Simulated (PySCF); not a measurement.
GeH3, SMILES [GeH3+], charge +1. Heavy atoms are numbered as in [GeH3+:1]. Hydrogens are named by the atom that carries them.

Geometry: B3LYP-D3(BJ)/def2-TZVPD.

All values below come from r2SCAN/def2-TZVPD (PySCF).

Mulliken values depend strongly on the basis, most of all with diffuse functions as here. ESP charges are fitted to the potential on shells at 1.4 to 2.0 van der Waals radii. Atomic charges (e), one atom of each kind:

| atom | meta-Löwdin | ESP fit | Mulliken | IAO |
|---|---|---|---|---|
| Ge1 (GeH3) | 0.83 | 0.95 | 0.68 | 0.92 |
| H on Ge1 | 0.06 | 0.02 | 0.11 | 0.03 |
